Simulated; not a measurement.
Reactions of BH₄NSiTe, SMILES `[TeH]B1N[SiH2]1`.

Gas-phase electronic energies from the program, PBE0-D4/def2-TZVP geometries. CBS: MP2 limit from def2 TZ/QZ plus the TZ coupled-cluster correction, frozen cores. This one scheme is used for every species. DFT in def2-TZVPP. B3LYP here is the variant with VWN-RPA as its local correlation; programs differ in this. def2 core potentials past Kr. For Te outer-core shells are correlated without core-valence functions, which leaves a few kJ/mol of doubt a bond. Each species was taken in one conformer, which may not be the lowest.

| reaction | B3LYP-D4 (kJ/mol) | MP2/CBS(def2) (kJ/mol) | r2SCAN-D4 (kJ/mol) | CCSD(T)/CBS(def2) (kJ/mol) |
| --- | --- | --- | --- | --- |
| `[TeH]B1N[SiH2]1` + `[SiH3]S` → `S[SiH2][TeH]` + `B1N[SiH2]1` | -8 | -6 | -6 | -6 |
| `[TeH]B1N[SiH2]1` + PH₃ → `P[TeH]` + `B1N[SiH2]1` | 21 | 29 | 25 | 26 |
| `[TeH]B1N[SiH2]1` + CH₄ → `CB1N[SiH2]1` + H₂Te | 53 | 69 | 56 | 59 |
| `[TeH]B1N[SiH2]1` + `C=C=O` → `O=C=C[TeH]` + `B1N[SiH2]1` | 76 | 81 | 82 | 79 |
| `[TeH]B1N[SiH2]1` + `CC(=O)O` → `CB1N[SiH2]1` + `O=C(O)[TeH]` | 50 | 64 | 52 | 62 |
| `[TeH]B1N[SiH2]1` + `[NH2][AlH][SiH3]` → `[NH2][AlH][SiH2][TeH]` + `B1N[SiH2]1` | -12 | -13 | -11 | -12 |
| `[TeH]B1N[SiH2]1` + `C[SiH3]` → `C[SiH2][TeH]` + `B1N[SiH2]1` | -7 | -6 | -6 | -7 |
| `[TeH]B1N[SiH2]1` + SiH₄ → `[SiH3][TeH]` + `B1N[SiH2]1` | -1 | 3 | 0 | 0 |

Largest T1 diagnostic: 0.016, for `C=C=O`.

Wall-clock times of runs on species here (3 to 10 atoms): PBE0-D4/def2-TZVPP single point (19 runs), 0.25 to 4.1 s each; PBE0-D4/def2-TZVP vibrational analysis (18 runs), 1.5 s to 3 min each. They ran on 2 to 4 threads of various AMD EPYC, Arm Neoverse and Intel Xeon processors (where recorded). Some hosts were shared, and the program was a development build.
